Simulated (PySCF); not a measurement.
## Deuteron quadrupole couplings in Zr(OH)2(OMe)2

Zr(OH)2(OMe)2, C₂H₈O₄Zr (singlet state).
Structure used (PBE0-D3(BJ)/def2-SVP), in Å, numbered top down from 1:
```
atom  x, y, z in Å
Zr1    0.760   -0.392    0.276
O2     1.174   -0.670    2.140
H3     1.405   -0.815    3.055
O4     2.192   -1.068   -0.827
H5     2.897   -1.393   -1.382
O6     0.524    1.494   -0.046
C7     0.331    2.846   -0.230
H8     0.269    3.379    0.737
H9    -0.606    3.047   -0.782
H10    1.160    3.296   -0.806
O11   -0.885   -1.298   -0.168
C12   -2.057   -1.977   -0.424
H13   -2.451   -2.460    0.489
H14   -1.905   -2.769   -1.181
H15   -2.841   -1.297   -0.806
```

Level: PBE0/pcSseg-1 (def2-TZVP on Zr) (PySCF, non-relativistic but for the core potentials past Kr); Q(2H) = 0.00286 b; rigid geometry, the same for H and D, with no vibrational averaging.

**Question.** Give the electric field gradient Vzz (the principal value of largest size), its asymmetry and the 2H coupling at each hydrogen.

**Answer.** 
```csv
atom,bonded to,bond length (Å),Vzz (au),η,χzz (kHz)
H3,O2,0.954,0.5101,0.00,343
H5,O4,0.954,0.5103,0.00,343
H8,C7,1.106,0.2770,0.07,186
H9,C7,1.106,0.2771,0.07,186
H10,C7,1.106,0.2772,0.07,186
H13,C12,1.106,0.2768,0.07,186
H14,C12,1.106,0.2771,0.07,186
H15,C12,1.106,0.2772,0.07,186
```

**Question.** Average by the element that carries the hydrogen.

**Answer.** on O: 343 kHz over 2 positions, mean bond length 0.954 Å; on C: 186 kHz over 6 positions, mean bond length 1.106 Å.

**Question.** Give the 2H NMR doublet splittings at H15 for a magnetic field along the z, y and x axes of the gradient: 3χ/2, 3χ(1 + η)/4, 3χ(1 − η)/4.

**Answer.** With |χ| = 186.3 kHz and η = 0.071: 279, 150 and 130 kHz, to first order and without motion.

Isolated species at its PBE0-D3(BJ)/def2-SVP geometry, gas phase. Atoms past krypton carry effective core potentials; spin–orbit coupling is left out. The basis is small and wasn't made for field gradients, so the couplings can be 20 % off.

These values come from a run that also computed NMR shieldings. The run took 80 s (grids of density and orbitals included) on AMD EPYC, one thread, shared host with 64 logical CPUs at a one-minute load of 60, and the process peaked at 1.1 GiB of memory.
